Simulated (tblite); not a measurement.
Compound: C3H7B2N.
Bonds: C1–N2, N2–B3, B3–C4, C4–C5 (double), C5–B6, N2–B6. Hydrogens: H7, H8, H9 on C1; H10 on B3; H11 on C4; H12 on C5; H13 on B6.

Computed with GFN2-xTB (tblite), gas phase: L-BFGS steps from a force-field or distance-geometry start until the largest atomic force falls under 0.01 eV/Å.

Step 14: E = -417.8617 eV
```
atom  x, y, z in Å  |  force x, y, z in eV/Å
C1     -1.8693    0.1900   -0.1768   -0.517  -0.145  -0.375
N2     -0.4634    0.0747    0.1196   -0.604   0.582   0.795
B3      0.4947    1.1347    0.0879   -0.016  -0.368  -0.126
C4      1.8189    0.3608   -0.3270   -0.088   0.442  -0.105
C5      1.6410   -0.9252    0.0160    0.664   0.400  -0.203
B6      0.2585   -1.0229    0.7067   -0.611   0.437  -0.614
H7     -2.0178   -0.5975   -0.9116   -0.455  -0.188  -0.264
H8     -2.6694    0.0550    0.5723    0.751  -0.005   0.381
H9     -2.0861    1.1301   -0.6892    0.179   0.092   0.163
H10     0.1982    2.2497    0.3788    0.263  -0.395  -0.363
H11     2.6185    0.7289   -0.9666    0.065  -0.085   0.396
H12     2.3195   -1.6778   -0.3277    0.318  -0.439   0.273
H13    -0.2477   -1.7001    1.5000    0.050  -0.327   0.045
```

Step 15: E = -417.9651 eV
```
atom  x, y, z in Å  |  force x, y, z in eV/Å
C1     -1.9022    0.2057   -0.1532   -0.375  -0.335  -0.357
N2     -0.4441    0.0278   -0.0600   -0.999   0.612   1.382
B3      0.5049    1.1040   -0.0062   -0.463   0.016  -0.082
C4      1.8756    0.3671   -0.2695   -0.275   0.391  -0.218
C5      1.7164   -0.9192    0.0644   -0.309   0.276   0.051
B6      0.2595   -1.0396    0.6228   -0.693   0.146  -0.511
H7     -2.1821   -0.5379   -0.9129   -0.357   0.049   0.187
H8     -2.5935    0.0557    0.7288    1.249  -0.039  -0.426
H9     -2.1813    1.1819   -0.5801    0.437  -0.162   0.247
H10     0.1202    2.2299    0.2336    0.544  -0.780  -0.351
H11     2.7062    0.7114   -0.8550    0.427   0.271   0.150
H12     2.4233   -1.6551   -0.2349    0.460  -0.561   0.279
H13    -0.3073   -1.7314    1.4046    0.355   0.116  -0.353
```

Step 16: E = -418.0887 eV
```
atom  x, y, z in Å  |  force x, y, z in eV/Å
C1     -1.8816    0.1948   -0.1809   -2.083   0.187   0.629
N2     -0.4994    0.0438   -0.0917    1.606  -0.112   1.189
B3      0.4868    1.0921   -0.0541   -1.500   0.265   0.130
C4      1.8047    0.3925   -0.2640    1.184  -0.659  -0.374
C5      1.6711   -0.8984    0.0627   -0.039  -0.025  -0.064
B6      0.2159   -1.0293    0.5689   -0.670  -0.133  -0.174
H7     -2.2312   -0.5311   -0.9095   -0.444  -0.238  -0.057
H8     -2.4698    0.0522    0.7828    0.669  -0.035  -0.785
H9     -2.1558    1.1791   -0.5586    0.046   0.169   0.010
H10     0.1967    2.2026    0.1914    0.053  -0.047  -0.217
H11     2.6789    0.7009   -0.7717    0.876   0.692  -0.176
H12     2.4205   -1.6257   -0.1665    0.319  -0.340   0.283
H13    -0.2411   -1.7731    1.3735   -0.017   0.275  -0.395
```

Step 17: E = -418.2217 eV
```
atom  x, y, z in Å  |  force x, y, z in eV/Å
C1     -1.9065    0.1976   -0.1692   -0.770   0.088   0.238
N2     -0.4875    0.0397   -0.0884    0.262   0.059   0.982
B3      0.4776    1.0963   -0.0618   -0.497  -0.143   0.023
C4      1.8379    0.3869   -0.2610    0.188  -0.263  -0.242
C5      1.6933   -0.9021    0.0701   -0.222  -0.030  -0.114
B6      0.2155   -1.0389    0.5606   -0.271  -0.087  -0.165
H7     -2.2483   -0.5257   -0.9086   -0.363  -0.143   0.055
H8     -2.4757    0.0522    0.7821    0.529  -0.088  -0.484
H9     -2.1702    1.1870   -0.5470    0.098   0.068   0.058
H10     0.1730    2.2026    0.1794    0.092  -0.027  -0.230
H11     2.7077    0.7093   -0.7757    0.732   0.582  -0.072
H12     2.4411   -1.6379   -0.1647    0.178  -0.218   0.354
H13    -0.2623   -1.7666    1.3666    0.043   0.200  -0.405
```

**Question.** Estimate the geometry and energy of step 18. (The exact step hangs on the optimiser's Hessian estimate; all steps are aligned on step 17, rigid shifts and turns removed.)

**Answer.** E = -418.3183 eV, largest force 0.689 eV/Å
```
atom  x, y, z in Å  |  force x, y, z in eV/Å
C1     -1.9356    0.2001   -0.1593    0.215   0.038  -0.168
N2     -0.4929    0.0370   -0.0919   -0.423   0.038   0.542
B3      0.4663    1.0830   -0.0829    0.037   0.052  -0.044
C4      1.8577    0.3859   -0.2571    0.034  -0.053  -0.369
C5      1.7069   -0.9011    0.0761   -0.194  -0.205  -0.208
B6      0.2076   -1.0423    0.5311    0.021  -0.306   0.038
H7     -2.2984   -0.5149   -0.9059   -0.203   0.002   0.250
H8     -2.4377    0.0499    0.8012    0.075  -0.168  -0.089
H9     -2.1859    1.1992   -0.5189    0.065   0.031   0.058
H10     0.1600    2.1921    0.1371    0.092   0.019  -0.206
H11     2.7505    0.7225   -0.7499    0.306   0.427   0.160
H12     2.4718   -1.6422   -0.1307   -0.071  -0.008   0.413
H13    -0.2746   -1.7688    1.3334    0.045   0.134  -0.377
```

The energy changes by -0.0967 eV. The first-order estimate −F·Δx gives -0.1393 eV and the mean of the old and new forces, exact on a quadratic surface, -0.0968 eV. The step makes an angle of 59° with the force vector and moves no atom by more than 0.052 Å.

What follows is the cost of the whole relaxation. Time: 0.36 s. Hardware: an Arm Neoverse N1 with one thread, shared host.
